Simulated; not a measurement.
Ionisation ladder of uranium, from U to U21+. Each ion is in the ground configuration listed by NIST, and IE = E(next ion) - E(this ion). All-electron calculation, scalar-relativistic Kohn-Sham, PBE, spin-unpolarised, spherical densities, point nucleus. Program: a radial shooting solver on a logarithmic mesh with Libxc functionals.

species,configuration,E (hartree),"IE, Delta-SCF (eV)",-e(HOMO) (eV),HOMO,<r> HOMO (bohr),"IE, NIST (eV)",kind,error (eV)
U,[Rn] 5f3 6d1 7s2,-27979.0626,5.398,2.326,6d,3.29,6.194,exp.,-0.796
U+,[Rn] 5f3 7s2,-27978.8642,12.087,9.916,7s,3.69,11.6,exp.,+0.487
U2+,[Rn] 5f4,-27978.4200,19.415,13.369,5f,1.54,19.8,exp.,-0.385
U3+,[Rn] 5f3,-27977.7065,32.672,25.717,5f,1.41,37,exp.,-4.028
U4+,[Rn] 5f2,-27976.5058,47.428,39.779,5f,1.33,46,theory,+1.428
U5+,[Rn] 5f1,-27974.7629,63.408,55.178,5f,1.26,62,semi-emp.,+1.408
U6+,[Rn],-27972.4327,92.716,86.037,6p,1.63,89,theory,+3.716
U7+,[Hg] 6p5,-27969.0254,106.42,99.573,6p,1.60,101,theory,+5.4
U8+,[Hg] 6p4,-27965.1147,120.44,113.45,6p,1.57,116,theory,+4.4
U9+,[Hg] 6p3,-27960.6887,134.75,127.63,6p,1.54,129,theory,+5.9
U10+,[Hg] 6p2,-27955.7367,149.34,142.09,6p,1.52,158,theory,-8.7
U11+,[Hg] 6p1,-27950.2487,164.19,156.81,6p,1.49,173,theory,-8.8
U12+,[Hg],-27944.2150,214.28,205.78,6s,1.30,210,theory,+4.3
U13+,[Xe] 4f14 5d10 6s1,-27936.3405,231.68,223.05,6s,1.29,227,theory,+4.7
U14+,[Xe] 4f14 5d10,-27927.8265,327.77,314.92,5d,0.842,323,theory,+4.8
U15+,[Xe] 4f14 5d9,-27915.7811,354.17,341.11,5d,0.832,348,theory,+6.2
U16+,[Xe] 4f14 5d8,-27902.7654,381.03,367.76,5d,0.822,375,theory,+6.0
U17+,[Xe] 4f14 5d7,-27888.7627,408.33,394.86,5d,0.813,402,theory,+6.3
U18+,[Xe] 4f14 5d6,-27873.7567,436.06,422.39,5d,0.804,431,theory,+5.1
U19+,[Xe] 4f14 5d5,-27857.7317,464.20,450.34,5d,0.795,458,theory,+6.2
U20+,[Xe] 4f14 5d4,-27840.6726,492.74,478.70,5d,0.787,497,theory,-4.3
U21+,[Xe] 4f14 5d3,-27822.5647,521.67,507.45,5d,0.779,525,theory,-3.3

Reference values: NIST Atomic Spectra Database (exp. = measured, semi-emp. = semi-empirical, theory = theoretical value adopted there). Errors are taken from the NIST values before rounding. The ionisation energy per charge of the ion left behind rises most, in proportion, at U14+ ([Xe] 4f14 5d10), from 16.549 to 21.851 eV. Against the entries that are not theoretical the mean signed error is -3.9 % and the largest -12.9 %. Spin polarisation and multiplet splitting are left out, so open shells lie too high by an amount that depends on their filling. Spin-orbit splitting is averaged out at the scalar-relativistic level.

Beside tabulated values, note that spin-unpolarised runs miss the spin-polarisation part of the exchange energy of open shells, and scalar-relativistic runs lack spin-orbit coupling.

Timing: 23 timed runs behind this needed 0.17 to 3.6 s of wall time each (median 0.18 s), on one thread (processor not recorded).
